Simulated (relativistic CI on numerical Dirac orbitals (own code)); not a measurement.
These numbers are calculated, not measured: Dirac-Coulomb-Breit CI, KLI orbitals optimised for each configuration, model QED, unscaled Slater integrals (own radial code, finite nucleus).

Configurations in the expansion (outside the closed core 1s2): 2s2 2p6, 2s2 2p5 3s, 2s2 2p5 3p, 2s2 2p5 3d, 2s 2p6 3s, 2s 2p6 3p, 2s2 2p5 4s, 2s 2p6 3d, 2s2 2p5 4p, 2s2 2p5 4d, 2s2 2p5 4f, 2s2 2p4 3s2, 2s2 2p4 3s 3p, 2s2 2p5 5s, 2s2 2p4 3s 3d, 2s2 2p5 5p, 2s2 2p4 3p2, 2s2 2p5 5d, 2s2 2p5 5f, 2s2 2p5 5g, 2s2 2p4 3p 3d, 2s 2p6 4s, 2s 2p5 3s2, 2s2 2p4 3d2, 2s 2p6 4p, 2s 2p6 4d, 2s 2p6 4f, 2s 2p5 3s 3p, 2s 2p5 3s 3d, 2s 2p5 3p2, 2s 2p5 3p 3d, 2s 2p6 5s, 2s 2p6 5p, 2s 2p6 5d, 2s 2p6 5f, 2s 2p6 5g. Levels of other configurations are missing.

At this charge energies of transitions that change n are usually good to better than 1 %, and those within a shell (Δn = 0) to a few per cent.

Outline of the computed level scheme of Md XCII. Lowest level of each configuration: 2s2 2p6 1S_0 at 0.0 eV; 2s2 2p5 3s 3P°_2 at 15300.5 eV; 2s2 2p5 3p 3D_2 at 15551.8 eV; 2s2 2p5 3d 3P°_0 at 17556.5 eV; 2s 2p6 3s 3S_1 at 22385.6 eV; 2s2 2p5 4s 3P°_2 at 22561.0 eV; 2s 2p6 3p 3P°_1 at 22640.3 eV; 2s2 2p5 4p 3D_2 at 22662.5 eV; 2s2 2p5 4d 3P°_0 at 23476.8 eV.

Some strong electric-dipole decays among the lowest 43 levels: 2s2 2p5 3d 1P°_1 → 2s2 2p6 1S_0 (1.0e+16 s⁻¹); 2s2 2p5 4d 1P°_1 → 2s2 2p6 1S_0 (2.7e+15 s⁻¹); 2s 2p6 3p 3P°_1 → 2s2 2p6 1S_0 (1.8e+15 s⁻¹); 2s2 2p5 3s 1P°_1 → 2s2 2p6 1S_0 (7.9e+14 s⁻¹); 2s2 2p5 3d 3P°_1 → 2s2 2p6 1S_0 (7.2e+14 s⁻¹); 2s 2p6 3p 3P°_0 → 2s2 2p5 3p 3P_1 (5.6e+14 s⁻¹); 2s2 2p5 4s 1P°_1 → 2s2 2p6 1S_0 (5.6e+14 s⁻¹); 2s 2p6 3s 1S_0 → 2s2 2p5 3s 1P°_1 (5.3e+14 s⁻¹).

LS names give the leading component of a level, which can be under half, so a name can repeat, a term be missing and a line seem to break the LS rules.

The run behind this took 1.8 s of wall time on one thread (processor not recorded).
